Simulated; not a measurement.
Results at the PBE0-D4/def2-TZVP geometry: size of the dipole moment (ωB97M-V/def2-TZVPP) 2.90 D; LUMO energy (ωB97M-V/def2-TZVPP) 0.89 eV; LUMO energy (PBE0/def2-TZVPP) -0.85 eV.

Question: Which molecule gave them?
A. `COC1[SiH2][SiH2]1`
B. `FC1(F)N[SiH2]1`
C. `C=N[SiH](F)F`
D. `CN=C=[Se]`

Answer: B. The others give `C=N[SiH](F)F`: 2.25, 0.67, -1.59; `CN=C=[Se]`: 4.49, 2.14, 0.08; `COC1[SiH2][SiH2]1`: 1.08, 1.37, -0.29.

Wall-clock times of runs on species here: PBE0-D4/def2-TZVP vibrational analysis (4 runs), 1.9 to 3 min each. They ran on 2 to 4 threads of Arm Neoverse V1 or Intel Xeon 6975P-C. Shared hosts; development build.
